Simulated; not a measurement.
All-electron atom: the francium ion Fr2+ in [Hg] 6p5 (the NIST ground configuration).

Calculated with a radial shooting solver on a logarithmic mesh with Libxc functionals: Dirac Kohn-Sham, PBE, spin-unpolarised, spherical densities, point nucleus; open shells are shared between the two j in proportion to 2j + 1.

Energy parts (hartree):
| part | energy |
|---|---|
| total | -24327.7831 |
| kinetic | 29029.7644 |
| electron-nucleus | -62095.5358 |
| Hartree | 9170.5219 |
| exchange-correlation | -432.5336 |

Orbitals (lengths in bohr, moments of r in powers of bohr):
| orbital | occ. | eigenvalue (hartree) | <r^2> | small-component weight |
|---|---|---|---|---|
| 1s1/2 | 2 | -3720.055 | 0.0003051 | 1.12e-01 |
| 2s1/2 | 2 | -680.3100 | 0.004539 | 2.61e-02 |
| 2p1/2 | 2 | -654.6477 | 0.003164 | 2.62e-02 |
| 2p3/2 | 4 | -547.6980 | 0.004337 | 2.26e-02 |
| 3s1/2 | 2 | -168.2223 | 0.02936 | 8.88e-03 |
| 3p1/2 | 2 | -156.6163 | 0.02654 | 8.83e-03 |
| 3p3/2 | 4 | -132.3471 | 0.03276 | 7.78e-03 |
| 3d3/2 | 4 | -113.6610 | 0.02477 | 7.67e-03 |
| 3d5/2 | 6 | -108.6064 | 0.02644 | 7.40e-03 |
| 4s1/2 | 2 | -41.14219 | 0.1383 | 3.14e-03 |
| 4p1/2 | 2 | -36.01353 | 0.1391 | 3.04e-03 |
| 4p3/2 | 4 | -29.87415 | 0.1684 | 2.64e-03 |
| 4d3/2 | 4 | -21.61802 | 0.1710 | 2.43e-03 |
| 4d5/2 | 6 | -20.47633 | 0.1807 | 2.33e-03 |
| 4f5/2 | 6 | -9.68448 | 0.1839 | 1.98e-03 |
| 4f7/2 | 8 | -9.40449 | 0.1891 | 1.94e-03 |
| 5s1/2 | 2 | -8.70821 | 0.6299 | 9.33e-04 |
| 5p1/2 | 2 | -6.82772 | 0.7001 | 8.42e-04 |
| 5p3/2 | 4 | -5.51231 | 0.8538 | 7.10e-04 |
| 5d3/2 | 4 | -2.80481 | 1.175 | 5.25e-04 |
| 5d5/2 | 6 | -2.62184 | 1.252 | 4.96e-04 |
| 6s1/2 | 2 | -1.60425 | 3.376 | 1.99e-04 |
| 6p1/2 | 1.66667 | -1.12054 | 4.416 | 1.51e-04 |
| 6p3/2 | 3.33333 | -0.93489 | 5.537 | 1.21e-04 |

The highest occupied level is 6p3/2 at -25.440 eV. For comparison, the ionisation energy in NIST's Atomic Spectra Database is 34 eV (semi-empirical). In exact Kohn-Sham theory the highest level is minus the ionisation energy, but local and semilocal functionals leave it too shallow, through self-interaction and a potential that decays too fast; potentials with the right tail come closer.

Beside tabulated values, note that spin-unpolarised runs miss the spin-polarisation part of the exchange energy of open shells.

Cost: the run behind this took 0.15 s of wall time on one thread (processor not recorded).
